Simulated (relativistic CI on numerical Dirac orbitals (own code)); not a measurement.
**What each ingredient does to the levels of Lr²⁰⁺**

Base calculation: Dirac-Coulomb-Breit CI, KLI orbitals optimised for each configuration, model QED, unscaled Slater integrals.

CI space (outside the closed core [Xe] 4f14 5d10): 5f3.6s2, 5f5, 5f4.6s, 5f2.6s2.6p, 5f3.6s.6p, 5f2.6s.6p2, 5f2.6s2.5g, 5f2.6s2.6d, 5f.6s2.6p.6d, 5f2.6s2.7s, 5f.6s2.6p2, 6s2.6p3, 5f.6s.6p3, 6s2.5g.6p2, 6s2.6p2.6d, 6s2.6p2.7s. Double excitations out of closed p, d and f shells are left out; levels of such configurations are missing from the list, as are those of other unlisted configurations, and high levels can miss mixing partners.

The lowest level and the first level of each name with at least 55 % of one term (blank where a level has no safe partner in the second run):

| Level | Base (cm⁻¹) | Shift (cm⁻¹) |
| --- | --- | --- |
| 5f3.6s2 4I°_9/2 | 0.0 | 0.0 |
| 5f3.6s2 4I°_11/2 | 26117.4 | -233.9 |
| 5f3.6s2 4I°_13/2 | 43100.4 | -91.4 |
| 5f3.6s2 4F°_5/2 | 47214.1 | +478.5 |
| 5f3.6s2 4G°_7/2 | 57445.7 | +92.4 |
| 5f3.6s2 2K°_13/2 | 66628.7 | +353.2 |
| 5f3.6s2 2D°_5/2 | 88396.5 | +913.5 |
| 5f3.6s2 2H°_9/2 | 93712.0 | +256.6 |
| 5f3.6s2 4D°_7/2 | 96568.9 | +789.2 |
| 5f3.6s2 2I°_13/2 | 98371.9 | +997.8 |
| 5f3.6s2 2L°_17/2 | 102998.5 | -303.2 |
| 5f3.6s2 2K°_15/2 | 108604.1 | -283.2 |
| 5f2.6s2.6p 4I°_9/2 | 119144.3 | -1216.6 |
| 5f3.6s2 2F°_7/2 | 126250.3 |  |

At this charge transitions that keep the count of f electrons are usually good to a few per cent. Terms inside the open d or f shell come out 10 to 20 % too wide with unscaled integrals. Levels that differ in their count of f electrons can be misplaced by several ten thousand cm⁻¹, since the correlation energy of f electrons is missing or only estimated; rates across such gaps can be off by orders of magnitude.

One thing was changed in a second run, which moved the levels as shown. Which?
A. configuration mixing switched off
B. QED terms removed
C. Breit term removed

A. Configuration mixing switched off. Without mixing, levels that were pushed by configurations of the same parity and J return to their single-configuration places.

LS names give the leading component of a level, which can be under half, so a name can repeat, a term be missing and a line seem to break the LS rules.

Run times: two timed runs behind this took 1.8 s of wall time each, on one thread of AMD EPYC 9R45 (Zen 5). The hosts were shared with other jobs.
